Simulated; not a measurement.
Two isomers of CH7BO2Si: A = `CB(O)[SiH2]O`, B = `COBO[SiH3]`.

Gas-phase electronic energies from the program, PBE0-D4/def2-TZVP geometries. CCSD(T)/CBS is the MP2 limit (def2-TZVPP, def2-QZVPP) plus CCSD(T) − MP2 in def2-TZVPP, frozen cores. DFT in def2-TZVPP. B3LYP here is the variant with VWN-RPA as its local correlation; programs differ in this. Each species was taken in one conformer, which may not be the lowest.

Question: Which is lower in electronic energy at CCSD(T)/CBS, and by how much? (Estimate.)

Answer: The calculation gave: B, by 52.7 kJ/mol.

Question: Give E(B) − E(A) in kJ/mol with CCSD(T)/def2-TZVPP, CCSD/def2-TZVPP, ωB97M-V, B3LYP-D4, LDA (SPW92), B3LYP, PBE0-D4. (Best estimate.)

Answer: the program gave: CCSD(T)/def2-TZVPP -57.2, CCSD/def2-TZVPP -60.7, ωB97M-V -55.4, B3LYP-D4 -60.4, LDA (SPW92) -37.6, B3LYP -62.4, PBE0-D4 -42.6. None reverses the order clearly.

Question: Does the order hold for the free energy at 298.15 K (harmonic terms from PBE0-D4)? (Best estimate.)

Answer: Computed: Yes: G(B) − G(A) = -55.1 kJ/mol, for one conformer each.

Largest T1 diagnostic: 0.013.

From PBE to PBE0 (25 % exact exchange), in def2-TZVPP and without D4, E(B) − E(A) moves by −6.3 kJ/mol. Leaving LDA and LC-ωPBE aside and taking each functional with its dispersion term where it has one, the values, not all of them listed here, spread over 34.3 kJ/mol, from BHLYP-D4 to PBE-D4.

Wall times of runs on species here (12 atoms): PBE-D4/def2-TZVPP single point (2 runs), 1.1 to 2.7 s each; BHLYP-D4/def2-TZVPP single point (2 runs), 1.2 to 3.2 s each; MP2/def2-QZVPP single point (2 runs), 8.5 to 26 s each; CCSD(T)/def2-TZVPP single point (2 runs), 52 s to 3.4 min each. They ran on 4 threads of AMD EPYC 9R45 or Arm Neoverse V1. The hosts were shared, so the times are rough. The program was a development build.
